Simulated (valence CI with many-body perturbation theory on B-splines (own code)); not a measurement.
**Og CXII: key properties**

Calculated by relativistic CI+MBPT: five valence electrons over a frozen Dirac-Fock core [He], radial functions for each j: 11 s, 11 p, 10 d, 8 f, 5 g, 2 h, with the one-electron correlation potential Σ1 (screened to all orders), the two-electron term Σ2, the three-electron term Σ3, Breit, model QED; selected single and double excitations, second order for the rest, scaled by the run's own slope (own B-spline code, finite nucleus).

No measured spectrum was set against this ion. As an estimate, large intervals hold to a few tenths of a per cent, small ones and those within an open d or f shell to about a per cent. Among the levels kept, up to 5000 cm⁻¹ of a level comes from second order outside the variational space, and about a tenth of that is noise between levels of different J, which matters for small intervals. The start configuration was taken from a lighter ion of the sequence.

Levels are named by their leading jj configuration (3d3/2^4 stands for four electrons in 3d with j = 3/2), which in mixed levels can hold well under half, so a name can repeat and another be missing.

Rates and lifetimes use the calculated energies. Strong lines usually hold to 10 to 20 %, long lifetimes can be off by a factor of two.

Q: What is the ground level?

A: (2s^2 2p1/2^2 2p3/2) J=3/2, composition 50 % 2s2.2p3 2P° + 28 % 2s2.2p3 2D° + 22 % 2s2.2p3 4S°, g = 1.240.

Q: What is the ionisation energy?

A: 45453 eV.

Q: Where does the other parity begin?

A: At (2s 2p1/2^2 2p3/2^2) J=5/2, 15659 eV.

Q: Among levels below 41807 eV, which E1 lines absorb most strongly from the ground level?

A: to (2s^2 2p1/2^2 3d5/2) J=5/2 at 0.04754 nm, f = 0.517; to (2s 2p1/2^2 2p3/2^2) J=3/2 at 0.07804 nm, f = 0.338; to (2s^2 2p1/2 2p3/2 3d3/2) J=5/2 at 0.03061 nm, f = 0.304.

Q: How well does LS coupling describe the low levels?

A: Among the lowest 20 levels the leading LS term, summed over configurations, holds 61 % on average. For single configurations the figures are 61 % in LS and 100 % in jj coupling. Terms mix most in the J = 3/2 level at 25105 eV, where the leading one holds 37 %.

Time and hardware: the run behind this took 81 s of wall time on one thread of Arm Neoverse V1. The host was shared with other jobs.
